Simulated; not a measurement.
Reaction (redistribution): `[CH3][Al]([F])[BH]O` + `BOC(C)C` → `CC(C)[O][Al]([CH3])[F]` + `BBO`

Calculated with an electronic-structure code (gas phase, PBE0-D4/def2-TZVP geometries, no zero-point term in ΔE). CCSD(T)/CBS is the MP2 limit (def2-TZVPP, def2-QZVPP) plus CCSD(T) − MP2 in def2-TZVPP, frozen cores. DFT in def2-TZVPP. One conformer a species, not always the lowest.

```csv
level,ΔE (kJ/mol),difference from CCSD(T)/CBS
LDA (SPW92),12.0,14.7
B97M-V,-14.3,-11.6
r2SCAN0-D4,-8.8,-6.1
B2PLYP,-3.4,-0.7
BLYP,3.1,5.8
r2SCAN,-7.1,-4.4
r2SCANh,-7.5,-4.8
CAM-B3LYP,-3.2,-0.5
SCS-MP2/def2-TZVPP,-5.4,-2.7
CCSD(T)/def2-TZVPP,-1.5,1.2
CCSD(T)/CBS,-2.7,0
```

Largest T1 diagnostic among the species: 0.013.

From PBE to PBE0 (25 % exact exchange), in def2-TZVPP and without D4, ΔE moves by −6.2 kJ/mol. In def2-TZVPP, CCSD(T) changes the Hartree–Fock value by +13.1 kJ/mol (the triples alone add +3.6 kJ/mol) and MP2 changes it by +9.1 kJ/mol. At CCSD(T), def2-SVP lies +15.0 kJ/mol from the extrapolated value and def2-TZVPP +1.2 kJ/mol.

CCSD(T)/CBS has its own doubt, a few kJ/mol and more with outer-core shells, so smaller differences from it don't rank the levels.

Wall times of runs on species here: PBE0-D4/def2-TZVP vibrational analysis (3 runs), 35 s to 2.8 min each. They ran on 2 to 4 threads of Arm Neoverse V2 (where recorded). Some shared hosts; development build.
